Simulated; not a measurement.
A nudged elastic band was laid between two geometries of CH₇BFN (11 atoms, charge 0, multiplicity 1).

Computed with RKS LDA/6-31G*.

```yaml
movable_images: 4
climbing_image: no
spring: 5.0 eV/Å²
optimiser: quadratic models (default)
start_path: through a guess of the saddle point
force_threshold: 0.03 eV/Å
iteration_limit: 60
end_points: relaxed
```

Initial state:

```xyz
11
Properties=species:S:1:pos:R:3
B 0.089 0.127 0.192
F 0.196 -0.614 1.366
C 1.373 0.070 -0.748
H 1.500 -0.953 -1.150
H 1.312 0.741 -1.628
H 2.313 0.308 -0.206
H -0.998 -0.004 -0.377
N 0.018 1.668 0.769
H 0.908 1.901 1.240
H -0.148 2.351 0.016
H -0.742 1.743 1.463
```

Final state:

```xyz
11
Properties=species:S:1:pos:R:3
B 0.079 0.714 -0.327
F -0.140 -0.476 1.785
C 1.418 0.060 -0.763
H 1.370 -1.039 -0.653
H 1.590 0.252 -1.841
H 2.305 0.424 -0.210
H -0.998 0.386 -0.765
N 0.080 1.832 0.552
H 0.953 2.291 0.828
H -0.749 2.410 0.704
H -0.085 0.483 1.626
```

Q: What changes between the two ends?

A: Bonds broken: B1–F2, N8–H11. Bonds formed: F2–H11. CH7BFN becomes CH6BN + FH.

Q: What energy profile does the band end with?

A: The forces met the threshold. The highest image is number 5 of 0 to 5, 114.0 kJ/mol above the first end and 0.0 kJ/mol above the last; the last end lies 114.0 kJ/mol above the first. The highest image is an end point: on this band no image between the ends rises above it. The orbitals stay closed-shell, which can raise the energy where a bond breaks towards radicals; this wasn't checked here.

```
image  path coordinate (Å)  energy (kJ/mol)  B1–F2 (Å)  N8–H11 (Å)  F2–H11 (Å)
    0                 0.00              0.0       1.39        1.03        2.54
    1                 0.62              2.3       1.39        1.03        2.33
    2                 1.24              6.6       1.40        1.03        2.17
    3                 1.86             18.6       1.43        1.04        1.81
    4                 2.48            105.4       1.77        1.31        1.16
    5                 3.10            114.0       2.43        1.73        0.97
```

Time of the run: 74 s on 1 thread of Arm Neoverse V1 (shared host), peak memory 0.1 GiB.
